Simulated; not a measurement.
`C[SiH2][SiH](C)F`, relaxed with RKS PBE-D4/def2-SVP in the Gaussian-basis code of the program from a rough embedded geometry. The force threshold is 0.03 eV/Å; the program also tests the step.

Charge 0, multiplicity 1.

Start:

```xyz
14

C     0.463    0.223   -2.020
Si    0.647    1.205   -0.463
Si   -0.793    0.319    1.132
C    -0.353   -1.471    1.412
F    -0.672    1.070    2.526
H     1.167    0.634   -2.829
H    -0.525    0.312   -2.410
H     0.687   -0.844   -1.854
H     0.372    2.658   -0.646
H     2.075    1.076    0.031
H    -2.231    0.390    0.670
H     0.683   -1.559    1.784
H    -0.468   -2.110    0.502
H    -1.052   -1.903    2.165
```

```tsv
step	energy (eV)	largest force (eV/Å)	largest move (Å)
1	-20672.1392	1.957	0.000
2	-20672.2872	1.124	0.100
3	-20672.3225	0.273	0.073
4	-20672.3277	0.035	0.029
5	-20672.3280	0.011	0.011
```

End:

```xyz
14

C     0.499    0.260   -2.106
Si    0.660    1.203   -0.464
Si   -0.796    0.279    1.140
C    -0.387   -1.524    1.488
F    -0.657    1.133    2.548
H     1.185    0.681   -2.868
H    -0.535    0.325   -2.501
H     0.752   -0.811   -1.973
H     0.352    2.664   -0.670
H     2.075    1.103    0.049
H    -2.234    0.395    0.695
H     0.662   -1.638    1.827
H    -0.519   -2.129    0.566
H    -1.055   -1.942    2.269
```

Run time 8 s (4 threads of an Arm Neoverse V2 on a shared host); peak host memory 0.17 GiB.
